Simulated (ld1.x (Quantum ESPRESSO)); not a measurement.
Building the ultrasoft potential for lutetium (PBE, fully relativistic).

The input file (ld1.x (Quantum ESPRESSO) 7.5):

```
&input
   title='Lu', zed=71., rel=2, dft='PBE', iswitch=3,
   config='[Xe] 4f14 5d1 6s1.75 6p0.25', rel_dist='average',
   nld=7, rlderiv=5.20, eminld=-3.0, emaxld=5.0, deld=0.02
 /
 &inputp
   pseudotype=3, tm=.true., lloc=-1, rcloc=0.65,
   nlcc=.false.,
   which_augfun='PSQ', rmatch_augfun=0.40,
   file_pseudopw='Lu.UPF', file_wfcaegen='ae.wfc', file_wfcncgen='nc.wfc', file_beta='beta', file_chi='chi', file_wfcusgen='us.wfc'
 /
8
6S  1  0   1.75   0.00  2.15  2.65  0.0
6S  1  0   0.00   1.10  2.15  2.65  0.0
6P  2  1   0.25   0.00  3.55  4.80  0.0
6P  2  1   0.00   1.65  3.55  4.80  0.0
5D  3  2   1.00   0.00  0.45  0.55  0.0
5D  3  2   0.00   0.20  0.45  0.55  0.0
4F  4  3  14.00   0.00  0.90  1.00  0.0
4F  4  3   0.00   1.20  0.90  1.00  0.0
 &test
   configts(1)='4f14 5d1 6s1.75 6p0.25'
 /
```

Command:

```bash
ld1.x < Lu.in > Lu.out
```

Output (shortened: banner, matrices, multipoles, cross overlaps and the repeated all-electron block are left out):

```
[... start of the log left out ...]
      Matching radius rcloc =   0.6500

      Local pseudo, rcloc= 0.646 Estimated cut-off energy=    59.30 Ry

     Fully relativistic calculation: |psi|^2

     Wfc 6S LC norm =  0.99996525 SC norm =  0.00003444 missing  0.00000031

     Wfc 6P LC norm =  0.99998271 SC norm =  0.00001722 missing  0.00000007

     Wfc 6P LC norm =  0.99998547 SC norm =  0.00001342 missing  0.00000112

     Wfc 5D LC norm =  0.99993185 SC norm =  0.00006815 missing  0.00000001

     Wfc 5D LC norm =  0.99993898 SC norm =  0.00006061 missing  0.00000041

     Wfc 4F LC norm =  0.99922426 SC norm =  0.00077574 missing  0.00000000

     Wfc 4F LC norm =  0.99924525 SC norm =  0.00075475 missing  0.00000000
      Wfc-us  6S rcutus= 2.618  Estimated cut-off energy=    17.61 Ry
      Wfc-us  6S rcutus= 2.618  Estimated cut-off energy=     8.13 Ry
      Wfc-us  6P rcutus= 4.770  Estimated cut-off energy=     3.40 Ry
      Wfc-us  6P rcutus= 4.770  Estimated cut-off energy=     3.34 Ry
      Wfc-us  6P rcutus= 4.770  Estimated cut-off energy=     3.75 Ry
      Wfc-us  6P rcutus= 4.770  Estimated cut-off energy=     3.49 Ry
      Wfc-us  5D rcutus= 0.556  Estimated cut-off energy=   411.45 Ry
      Wfc-us  5D rcutus= 0.556  Estimated cut-off energy=   405.34 Ry
      Wfc-us  5D rcutus= 0.556  Estimated cut-off energy=   412.89 Ry
      l=   2 integral=    0.000019457 r(ikk)     0.687165662

 %%%%%%%%%%%%%%%%%%%%%%%%%%%%%%%%%%%%%%%%%%%%%%%%%%%%%%%%%%%%%%%%%%%%%%%%%%%%%%
     Error in routine compute_chi (1):
     chi too large beyond r_c
 %%%%%%%%%%%%%%%%%%%%%%%%%%%%%%%%%%%%%%%%%%%%%%%%%%%%%%%%%%%%%%%%%%%%%%%%%%%%%%

     stopping ...
```

The run stopped because the function χ = (ε − T − V_loc)φ does not vanish beyond the cutoff radius.

The run took about 0.29 s on one core of a shared server CPU.
